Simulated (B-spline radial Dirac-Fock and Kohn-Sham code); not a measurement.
## Form factor and incoherent scattering function of Fm¹⁴⁺

System: Fm¹⁴⁺, [Xe] 4f14 5d10 5f5 6s2 6p1.

Method: Dirac-Fock orbitals of the configuration average with a finite nucleus. Computed with a radial atomic solver. f₀ is the Fourier transform of the spherical electron density, S the Waller-Hartree incoherent function, and s = sin θ/λ.

```csv
s (Å⁻¹),f₀,S
0,86.000,0.000
0.07,85.228,0.731
0.09,84.732,1.188
0.1,84.442,1.453
0.12,83.777,2.046
0.15,82.588,3.072
0.17,81.677,3.828
0.21,79.611,5.451
0.25,77.281,7.148
0.29,74.761,8.848
0.35,70.779,11.315
0.42,66.075,14.018
0.5,60.919,16.924
0.59,55.652,20.055
0.7,50.114,23.729
0.83,44.752,27.808
0.99,39.505,32.415
1.18,34.551,37.320
1.41,29.644,42.298
1.67,25.013,46.737
1.99,20.491,51.159
2.37,16.793,55.670
2.82,14.189,60.328
```

f₀ starts at the number of electrons, 86, and has fallen to half at s ≈ 0.88 Å⁻¹. The sum of ⟨r²⟩ over the electrons is 21.62 bohr².
